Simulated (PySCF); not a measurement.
From orbital energies to the Hartree-Fock energy

System: methoxycarbonyl anion, CH3O-C=O (C2H3O2, an isomer of acetate), charge -1, singlet, geometry from GFN2-xTB. Level: HF/6-31G* (PySCF). Sums are taken with unrounded values, so a last digit can differ.

Occupied orbital energies (Eh, each doubly occupied): -20.30772, -20.29803, -11.06539, -11.06068, -1.14662, -1.07545, -0.70493, -0.50173, -0.42725, -0.41222, -0.38918, -0.28021, -0.27535, -0.23541, -0.19428, -0.09793. One-electron energy -538.63402 Eh, nuclear repulsion 110.65901 Eh.

Work out the total energy, and say why twice the sum of orbital energies isn't the electronic energy.

Twice the sum of the occupied levels is -136.94481 Eh. It holds the one-electron energy once and the electron-electron energy twice, since each pair is counted from both sides: 2Σε = E1 + 2 E2. So E2 = (-136.94481 - (-538.63402))/2 = 200.84461 Eh, and E = E1 + E2 + E_nuc = -227.13040 Eh. PySCF's converged energy is -227.13039 Eh.
